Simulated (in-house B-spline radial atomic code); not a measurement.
## Ionising Pa2+ with different functionals

Computed with an all-electron radial atomic-structure program (B-spline basis): four-component Dirac-Coulomb Hamiltonian, Fermi nucleus of rms radius 5.69952 fm, spin-restricted, spherical fractional occupations for the functionals. The ionisation energy is the difference of two self-consistent energies, [Rn] 5f2 6d1 → [Rn] 5f2, without Breit or QED terms; ε is the level of the shell that loses the electron (mean over j). The electron is taken from both j subshells in proportion to 2j + 1, so the result is a j average, not the step between ground levels.

Hybrids are left out here: with spherical fractional occupations of an open shell their exact exchange keeps a self-interaction that integer-occupation calculations don't have.

```tsv
method	rung	ΔSCF (eV)	-ε(6d) (eV)
LDA VWN5	LDA	18.06	14.20
relativistic LDA	LDA	18.07	14.21
LDA PW92	LDA	18.06	14.20
LDA exchange-only	LDA	16.89	13.07
PBE	GGA	17.85	13.98
PBEsol	GGA	17.82	13.96
BLYP	GGA	17.82	13.93
RPBE	GGA	17.80	13.91
PW91	GGA	17.92	14.02
BP86	GGA	17.90	14.07
AM05	GGA	17.77	13.91
OLYP	GGA	17.75	13.79
```

Q: How do they compare with the NIST value?

A: NIST lists 18.6 eV ± 0.4 (semi-empirical, ground level to ground level). Errors run from -1.71 to -0.53 eV. The correlated functionals all miss on the same side by more than they spread, so the cause is common to them (Breit-QED terms, spin polarisation, the choice among j levels, multiplet and fine-structure energies, or a listed next ion that isn't the cheapest removal here) and closeness doesn't rank the functionals.

Run times: 12 timed runs behind this took 4.7 to 5.3 s of wall time each (median 4.9 s), on one thread (processor not recorded).
